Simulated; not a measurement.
Species: Ni4+. Configuration: [Ar] 3d6. All-electron calculation, scalar-relativistic Kohn-Sham, r2SCAN, spin-polarised, spherical densities, finite nucleus; open shells are filled with parallel spins first; meta-GGA in the generalised Kohn-Sham scheme; Fermi nuclear charge, rms radius 3.7757 fm. Program: a radial shooting solver on a logarithmic mesh with Libxc functionals.

Local quantities along the radius. ELF = 1/(1 + alpha^2) is the electron localisation function; alpha = (tau - tau_W)/tau_unif compares the Pauli kinetic energy density with that of the uniform gas (summed over spins); s = |grad rho|/(2 (3 pi^2)^(1/3) rho^(4/3)) is the reduced gradient; 4 pi r^2 rho is in e/bohr. tau is taken from the large components.

r (bohr),ELF,alpha,s,4 pi r^2 rho
0.002272,1.000,0.01706,0.4894,0.9693
0.002541,1.000,0.01720,0.4796,1.189
0.002865,1.000,0.01743,0.4708,1.477
0.00323,1.000,0.01774,0.4637,1.830
0.003642,1.000,0.01814,0.4580,2.262
0.004107,1.000,0.01866,0.4537,2.787
0.00463,1.000,0.01929,0.4508,3.424
0.005179,1.000,0.02002,0.4494,4.134
0.005839,1.000,0.02096,0.4490,5.039
0.006584,1.000,0.02211,0.4501,6.114
0.007423,0.999,0.02351,0.4524,7.378
0.00837,0.999,0.02523,0.4562,8.851
0.009437,0.999,0.02734,0.4615,10.55
0.01056,0.999,0.02977,0.4679,12.34
0.0119,0.999,0.03301,0.4764,14.48
0.01342,0.999,0.03710,0.4869,16.83
0.01513,0.998,0.04236,0.4995,19.35
0.01706,0.998,0.04919,0.5145,21.99
0.01923,0.997,0.05822,0.5322,24.66
0.02151,0.995,0.06946,0.5514,27.08
0.02426,0.993,0.08581,0.5752,29.47
0.02735,0.988,0.1087,0.6025,31.50
0.03083,0.980,0.1415,0.6334,33.01
0.03477,0.965,0.1894,0.6675,33.87
0.03889,0.939,0.2548,0.7010,34.01
0.04384,0.886,0.3582,0.7360,33.46
0.04943,0.792,0.5118,0.7645,32.26
0.05574,0.651,0.7316,0.7772,30.63
0.06284,0.490,1.019,0.7604,28.91
0.07085,0.361,1.331,0.7014,27.52
0.07925,0.295,1.546,0.6066,26.87
0.08936,0.286,1.581,0.4830,27.18
0.1007,0.338,1.399,0.3734,28.64
0.1136,0.448,1.111,0.3074,31.09
0.1281,0.584,0.8434,0.2926,34.05
0.1444,0.703,0.6504,0.3184,36.76
0.1615,0.775,0.5383,0.3675,38.32
0.1821,0.813,0.4790,0.4387,38.29
0.2053,0.814,0.4785,0.5247,36.18
0.2315,0.766,0.5521,0.6210,32.17
0.261,0.641,0.7481,0.7142,27.03
0.292,0.447,1.113,0.7657,22.22
0.3292,0.259,1.693,0.7190,18.15
0.3712,0.190,2.068,0.5352,15.98
0.4185,0.238,1.789,0.3196,15.86
0.4718,0.404,1.214,0.2145,17.21
0.532,0.605,0.8083,0.2280,18.97
0.595,0.725,0.6154,0.2949,19.99
0.6709,0.783,0.5271,0.3901,19.71
0.7564,0.793,0.5103,0.4995,17.89
0.8529,0.770,0.5460,0.6266,14.89
0.9616,0.712,0.6359,0.7808,11.36
1.084,0.611,0.7981,0.9757,7.958
1.213,0.476,1.049,1.212,5.283
1.367,0.310,1.492,1.548,3.138
1.542,0.166,2.238,2.012,1.712
1.738,0.075,3.511,2.671,0.8582
1.96,0.029,5.739,3.648,0.3932
2.21,0.010,9.827,5.169,0.1631
2.472,0.003,17.16,7.450,0.06464
2.787,0.001,33.75,11.59,0.02104
3.142,0.000,73.70,19.13,0.005835

On this mesh the ELF has minima near r = 0.089, 0.37 bohr, which separate the shells, and maxima near 0.21 (0.81), 0.76 (0.79).

Run time: the run behind this took 0.18 s on one thread (processor not recorded).
